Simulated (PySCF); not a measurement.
Homolysis of tetrahydrofuran-2-carbaldehyde, bond by bond

Molecule: tetrahydrofuran-2-carbaldehyde, `O=C[C@@H]1CCCO1` (C5H8O2). Atom numbers as in the mapped SMILES `[O:1]=[CH:2][C@@H:3]1[CH2:4][CH2:5][CH2:6][O:7]1`. These are map numbers, not IUPAC locants.

Computed at M06-2X/def2-TZVP // PBE0-D3(BJ)/def2-SVP with PySCF (density fitting, grid level 3). Thermal corrections: GFN2-xTB frequencies, unscaled, ideal gas at 298.15 K and 1 bar, quasi-RRHO entropy. These were taken at the GFN2-xTB minima.

| bond | r / Å | radicals | BDE(298 K) / kJ/mol | BDFE / kJ/mol | D₀ / kJ/mol | Dₑ / kJ/mol |
| --- | --- | --- | --- | --- | --- | --- |
| C3–H | 1.109 | `O=C[C]1CCCO1` + H• | 317 | 283 | 312 | 342 |
| C2–C3 | 1.518 | `[CH]=O` + `[CH]1CCCO1` | 329 | 275 | 325 | 347 |
| C2–H | 1.120 | `O=[C][C@@H]1CCCO1` + H• | 373 | 337 | 367 | 398 |
| C6–H | 1.101 | `O=C[C@@H]1CC[CH]O1` + H• | 390 | 355 | 384 | 420 |
| C5–H | 1.099 | `O=C[C@@H]1C[CH]CO1` + H• | 406 | 369 | 399 | 440 |

Homolysis to relaxed radicals in the gas phase; the table need not hold every single bond outside rings.

Lowest value: C3–H (317 kJ/mol); strongest: C5–H (406 kJ/mol).

Caveats: the order of C3–H and C2–C3 (ΔE differs by -5, ΔH by -12, ΔG by 8 kJ/mol) hangs on zero-point and thermal terms; radicals beside a multiple bond are drawn in one resonance form, and their spin spreads.

Structures, frequencies and single points took 20 min of wall time on 1 thread of Arm Neoverse V1 (shared host), launched as `OMP_NUM_THREADS=1 python redox_run.py task.json out`.
